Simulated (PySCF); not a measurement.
PySCF input for Al(OH)3(NH3) (AlH₆NO₃), SMILES N.[OH][Al]([OH])[OH] (of its parts, which are bonded in the computed structure), neutral, multiplicity 1, C-PCM-ωB97X/def2-SVP. Geometry: PBE-D3(BJ)/def2-SVP. One conformer was computed; it need not be the lowest.

```python
import numpy as np
from pyscf import gto, scf, dft
from pyscf.solvent import pcm

mol = gto.M(
    atom='''
    Al    0.00000001   -0.00000000    0.24894049
    O     0.88065272    1.48672487    0.50725793
    H     1.61198929    1.48514531    1.14319642
    O     0.84721515   -1.50603007    0.50725790
    H     0.48017897   -2.13859633    1.14319641
    O    -1.72786785    0.01930519    0.50725797
    H    -2.09216819    0.65345099    1.14319649
    N    -0.00000003    0.00000002   -1.77915673
    H    -0.96748232    0.01891502   -2.12863630
    H     0.46736023   -0.84732171   -2.12863634
    H     0.50012197    0.82840675   -2.12863632
    ''',
    basis='def2-SVP',
    charge=0,
    spin=0,
    max_memory=1600,
    verbose=3,
)
mf = dft.RKS(mol, xc='wb97x').density_fit(auxbasis='def2-universal-jkfit')
mf.grids.level = 3
mf.conv_tol = 1e-9
mf.max_cycle = 100
mf.kernel()
res = {}
for name, eps in {'water': 78.355, 'diethylether': 4.24, 'n-hexane': 1.8819}.items():
    s = mf.PCM()
    s.with_solvent.method, s.with_solvent.eps, s.with_solvent.lebedev_order = 'C-PCM', eps, 29
    s.kernel(mf.make_rdm1())
    res[name] = (s.e_tot, eps, s.dip_moment(), s.mo_energy, s.converged)
    print(f'{name}: electrostatic solvation free energy {(s.e_tot - mf.e_tot) * 627.509474:.3f} kcal/mol')
```

Output:

```
converged SCF energy = -526.30017058217

WARN: PCM is an experimental feature. It is still in testing.
Features and APIs may be changed in the future.

converged SCF energy = -526.328393211681
Dipole moment(X, Y, Z, Debye):  0.00030,  0.00018, -2.89413
water: electrostatic solvation free energy -17.710 kcal/mol

WARN: PCM is an experimental feature. It is still in testing.
Features and APIs may be changed in the future.

converged SCF energy = -526.32169303065
Dipole moment(X, Y, Z, Debye):  0.00027,  0.00011, -2.83812
diethylether: electrostatic solvation free energy -13.506 kcal/mol

WARN: PCM is an experimental feature. It is still in testing.
Features and APIs may be changed in the future.

converged SCF energy = -526.313118225248
Dipole moment(X, Y, Z, Debye):  0.00024,  0.00005, -2.76733
n-hexane: electrostatic solvation free energy -8.125 kcal/mol
```

The calculation finished and met its thresholds.

Cost: very roughly 3.0 core-minutes.
